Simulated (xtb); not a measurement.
F₂Si, charge -1, doublet, at a GFN2-xTB geometry (a state made from the parent by changing its charge; the spin is typed, not shown lowest), atoms displaced at random by about 0.06 Å a coordinate; GFN2-xTB (xtb).

This input is right and runs as meant.

Input for xtb:
```
$ xtb mol.xyz --gfn 2 --chrg -1 --uhf 1 --ohess --json

# file mol.xyz
3

Si    -0.13924523    -0.04619416     0.76426497
F      1.21174408    -0.73012581    -0.42334792
F     -1.12433306     0.84129125    -0.65352991
```

It converges to -11.38024 Eh.

Edit:
```diff
-$ xtb mol.xyz --gfn 2 --chrg -1 --uhf 1 --ohess --json
+$ xtb mol.xyz --gfn 2 --chrg -1 --uhf 1 --ohess --gnf2 --json
```

Q: Predict the outcome of the edited job.

A: An option is misspelt. The program ignores the option; the run is otherwise unchanged.

Edit:
```diff
-$ xtb mol.xyz --gfn 2 --chrg -1 --uhf 1 --ohess --json
+$ xtb mol.xyz --gfn 2 --chrg -1 --uhf 1 --ohess --iterations 3 --json
```

Q: Predict the outcome of the edited job.

A: --iterations 3 is too few SCF cycles. The run doesn't converge: `-1- scf: Self consistent charge iterator did not converge`.

Edit:
```diff
-$ xtb mol.xyz --gfn 2 --chrg -1 --uhf 1 --ohess --json
+$ xtb mol.xyz --gfn 3 --chrg -1 --uhf 1 --ohess --json
```

Q: Predict the outcome of the edited job.

A: --gfn 3 names no method. The program accepts it and gives the same energy as the correct input, -11.38024 Eh, so here the slip does no harm.
